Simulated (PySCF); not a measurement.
Isomers of C6H8F4.

All values: B3LYP/def2-SVPD (PySCF) at PBE0-D3(BJ)/def2-SVP geometries, gas phase, one conformer each. Core orbitals are frozen in the response; Δα² is half the sum of the squared differences of the principal polarisabilities.

Task: Rank by polarisability anisotropy Δα, lowest first.
A. `[F:1][CH:2]([F:3])[C@H:4]1[C@H:5]([F:6])[CH2:7][CH2:8][C@@H:9]1[F:10]` with F1–C2–C4–C5 179°, C2–C4–C5–F6 -100°, C4–C5–C7–C8 -35°, C5–C7–C8–C9 44°, C7–C8–C9–F10 81°
B. `[CH3:1]/[C:2](=[CH:3]\[CH2:4][F:5])[CH2:6][C:7]([F:8])([F:9])[F:10]` with C2–C3–C4–F5 137°, C1–C2–C6–C7 73°
C. `[F:1][CH2:2][C@@H:3]1[CH2:4][CH2:5][C@@H:6]1[C:7]([F:8])([F:9])[F:10]` with F1–C2–C3–C4 -67°, C2–C3–C4–C5 -141°, C3–C4–C5–C6 16°, C4–C5–C6–C7 102°, C2–C3–C6–C5 140°
D. `[F:1][CH2:2]/[CH:3]=[CH:4]/[CH2:5][CH2:6][C:7]([F:8])([F:9])[F:10]` with F1–C2–C3–C4 1°, C3–C4–C5–C6 119°, C4–C5–C6–C7 179°
E. `[CH3:1][C@:2]1([F:3])[CH2:4][C@@H:5]([C:6]([F:7])([F:8])[F:9])[CH2:10]1` with C1–C2–C4–C5 -99°, C2–C4–C5–C6 -139°, C4–C5–C10–C2 18°, C1–C2–C10–C5 99°
F. `[F:1][CH2:2]/[CH:3]=[CH:4]\[CH2:5][CH2:6][C:7]([F:8])([F:9])[F:10]` with F1–C2–C3–C4 -143°, C3–C4–C5–C6 -107°, C4–C5–C6–C7 66°

Result: A (1.24 Å³), C (1.64 Å³), E (1.89 Å³), F (3.67 Å³), B (4.41 Å³), D (5.21 Å³).

Task: Rank by HOMO–LUMO gap, lowest first.
A. `[F:1][CH2:2][C@@H:3]1[CH2:4][CH2:5][C@@H:6]1[C:7]([F:8])([F:9])[F:10]` with F1–C2–C3–C4 -67°, C2–C3–C4–C5 -141°, C3–C4–C5–C6 16°, C4–C5–C6–C7 102°, C2–C3–C6–C5 140°
B. `[F:1][CH2:2]/[CH:3]=[CH:4]/[CH2:5][CH2:6][C:7]([F:8])([F:9])[F:10]` with F1–C2–C3–C4 1°, C3–C4–C5–C6 119°, C4–C5–C6–C7 179°
C. `[F:1][CH2:2]/[CH:3]=[CH:4]\[CH2:5][CH2:6][C:7]([F:8])([F:9])[F:10]` with F1–C2–C3–C4 -143°, C3–C4–C5–C6 -107°, C4–C5–C6–C7 66°
D. `[F:1][CH:2]([F:3])[C@H:4]1[C@H:5]([F:6])[CH2:7][CH2:8][C@@H:9]1[F:10]` with F1–C2–C4–C5 179°, C2–C4–C5–F6 -100°, C4–C5–C7–C8 -35°, C5–C7–C8–C9 44°, C7–C8–C9–F10 81°
E. `[F:1][CH:2]([F:3])[C@@H:4]1[C@H:5]([F:6])[CH2:7][CH2:8][C@@H:9]1[F:10]` with F1–C2–C4–C5 -61°, C2–C4–C5–F6 -46°, C4–C5–C7–C8 22°, C5–C7–C8–C9 1°, C7–C8–C9–F10 93°
F. `[CH3:1]/[C:2](=[CH:3]\[CH2:4][F:5])[CH2:6][C:7]([F:8])([F:9])[F:10]` with C2–C3–C4–F5 137°, C1–C2–C6–C7 73°

Result: F (6.83 eV), C (6.96 eV), B (7.14 eV), A (9.00 eV), E (9.22 eV), D (9.43 eV).

Task: Rank by vertical ionisation energy (ΔSCF), lowest first.
A. `[F:1][CH2:2]/[CH:3]=[CH:4]/[CH2:5][CH2:6][C:7]([F:8])([F:9])[F:10]` with F1–C2–C3–C4 1°, C3–C4–C5–C6 119°, C4–C5–C6–C7 179°
B. `[CH3:1][C@:2]1([F:3])[CH2:4][C@@H:5]([C:6]([F:7])([F:8])[F:9])[CH2:10]1` with C1–C2–C4–C5 -99°, C2–C4–C5–C6 -139°, C4–C5–C10–C2 18°, C1–C2–C10–C5 99°
C. `C[C@]1(F)C[C@H](C(F)(F)F)C1`

Result: A (9.69 eV), C (11.03 eV), B (11.16 eV).

All values together:

```csv
SMILES,μ (D),HOMO (eV),LUMO (eV),α (Å³),Δα (Å³),ΔSCF removal energy (eV)
C[C@]1(F)C[C@@H](C(F)(F)F)C1,2.58,-8.91,0.13,10.74,1.89,11.16
C/C=C(/CF)CC(F)(F)F,2.53,-7.48,-0.60,11.51,3.87,9.68
FC(F)[C@H]1[C@H](F)CC[C@@H]1F,1.80,-9.13,0.30,10.53,1.24,11.22
C[C@]1(F)C[C@H](C(F)(F)F)C1,0.58,-8.79,0.30,10.69,1.47,11.03
FC/C=C\CCC(F)(F)F,3.06,-7.46,-0.51,11.40,3.67,9.74
FC[C@@H]1CC[C@H]1C(F)(F)F,2.24,-8.97,0.34,10.71,1.63,11.07
FC[C@@H]1CC[C@@H]1C(F)(F)F,2.11,-8.84,0.16,10.66,1.64,10.99
FC/C=C/CCC(F)(F)F,2.37,-7.42,-0.28,11.70,5.21,9.69
FC(F)[C@@H]1[C@H](F)CC[C@@H]1F,3.70,-9.24,-0.02,10.56,1.56,–
C/C(=C\CF)CC(F)(F)F,1.38,-7.49,-0.67,11.61,4.41,9.69
```

Conformers: `[CH3:1][C@:2]1([F:3])[CH2:4][C@@H:5]([C:6]([F:7])([F:8])[F:9])[CH2:10]1` with C1–C2–C4–C5 -99°, C2–C4–C5–C6 -139°, C4–C5–C10–C2 18°, C1–C2–C10–C5 99°; `[CH3:1]/[CH:2]=[C:3](/[CH2:4][F:5])[CH2:6][C:7]([F:8])([F:9])[F:10]` with C2–C3–C4–F5 128°, C2–C3–C6–C7 90°; `[F:1][CH:2]([F:3])[C@H:4]1[C@H:5]([F:6])[CH2:7][CH2:8][C@@H:9]1[F:10]` with F1–C2–C4–C5 179°, C2–C4–C5–F6 -100°, C4–C5–C7–C8 -35°, C5–C7–C8–C9 44°, C7–C8–C9–F10 81°; `[F:1][CH2:2]/[CH:3]=[CH:4]\[CH2:5][CH2:6][C:7]([F:8])([F:9])[F:10]` with F1–C2–C3–C4 -143°, C3–C4–C5–C6 -107°, C4–C5–C6–C7 66°; `[F:1][CH2:2][C@@H:3]1[CH2:4][CH2:5][C@H:6]1[C:7]([F:8])([F:9])[F:10]` with F1–C2–C3–C4 51°, C2–C3–C4–C5 -139°, C3–C4–C5–C6 18°, C4–C5–C6–C7 -139°, C2–C3–C6–C5 140°; `[F:1][CH2:2][C@@H:3]1[CH2:4][CH2:5][C@@H:6]1[C:7]([F:8])([F:9])[F:10]` with F1–C2–C3–C4 -67°, C2–C3–C4–C5 -141°, C3–C4–C5–C6 16°, C4–C5–C6–C7 102°, C2–C3–C6–C5 140°; `[F:1][CH2:2]/[CH:3]=[CH:4]/[CH2:5][CH2:6][C:7]([F:8])([F:9])[F:10]` with F1–C2–C3–C4 1°, C3–C4–C5–C6 119°, C4–C5–C6–C7 179°; `[F:1][CH:2]([F:3])[C@@H:4]1[C@H:5]([F:6])[CH2:7][CH2:8][C@@H:9]1[F:10]` with F1–C2–C4–C5 -61°, C2–C4–C5–F6 -46°, C4–C5–C7–C8 22°, C5–C7–C8–C9 1°, C7–C8–C9–F10 93°; `[CH3:1]/[C:2](=[CH:3]\[CH2:4][F:5])[CH2:6][C:7]([F:8])([F:9])[F:10]` with C2–C3–C4–F5 137°, C1–C2–C6–C7 73°.

A dash marks a removal energy that wasn't run or isn't settled.

Task: By how much does the ΔSCF value exceed −ε(HOMO) over the species that have both?

Result: By 2.09 to 2.27 eV, 2.19 eV on average, over 9 species.

Cost: 10 timed runs behind this (TDDFT B3LYP/def2-SVPD; inputs of 18 atoms) took 92 s to 16 min of wall time each (median 6 min), on one thread of Arm Neoverse N1 or Intel Xeon 6975P-C. The hosts were shared with other jobs.
